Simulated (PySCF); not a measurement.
**Complete the spectrum of C4H9NOSi2**

C4H9NOSi2.
SMILES: `C1[C@H](C[Si@H]1O[SiH3])C#N`

Method: TDDFT wB97X-D/def2-SVPD, vertical, gas phase, core orbitals frozen in the response (PySCF 2.14.0, density-fitted response routines). Geometry: PBE0-D3(BJ)/def2-SVP, one conformer, isolated molecule. Torsions of this conformer, `[N:1]#[C:2][C@H:3]1[CH2:4][Si@@H:5]([O:6][SiH3:7])[CH2:8]1`: C4–Si5–O6–Si7 41°.

Orbital energies (eV): HOMO-3 -11.37, HOMO-2 -11.23, HOMO-1 -10.38, HOMO -10.35, LUMO 1.41, LUMO+1 1.79, LUMO+2 1.93.

Lowest singlets, with some entries withheld (?).

| state | λ (nm) | f | main configurations (H = HOMO, L = LUMO) |
| --- | --- | --- | --- |
| S1 | 166.9 | ? | H→L (63%) |
| S2 | 165.8 | ? | H-1→L+2 (27%), H-3→L+2 (12%), H-3→L+8 (11%) |
| S3 | 165.0 | ? | H-1→L (66%), H-3→L (11%) |
| S4 | 161.3 | ? | H-1→L+2 (24%), H→L+1 (16%), H-2→L+5 (16%) |
| S5 | 159.8 | ? | H→L+2 (24%), H-2→L+2 (11%), H-1→L+5 (9%) |
| S6 | 154.3 | ? | H→L+1 (26%), H-4→L (18%), H→L+4 (12%) |

(1) What stands in place of each question mark?

(2) What is the mean static polarisability from the same response equations?

(3) How far apart are S3 and S5, in eV and cm⁻¹?

(4) Which level carries the most intensity, and what share of the listed sum of f?

## Answers

(1) 
- S1: f = 0.0006
- S2: f = 0.0001
- S3: f = 0.0010
- S4: f = 0.0001
- S5: f = 0.034
- S6: f = 0.0002

(2) 101.6 au (15.06 Å³), with principal values 88.2, 93.1 and 123.6 au.

(3) 7.761 − 7.513 = 0.248 eV, or about 2000 cm⁻¹.

(4) S5, with f = 0.034 of 0.036, 94%.

On one thread, Arm Neoverse V1, on a shared host, this took 94 s wall (with the writing of density and orbital grids).
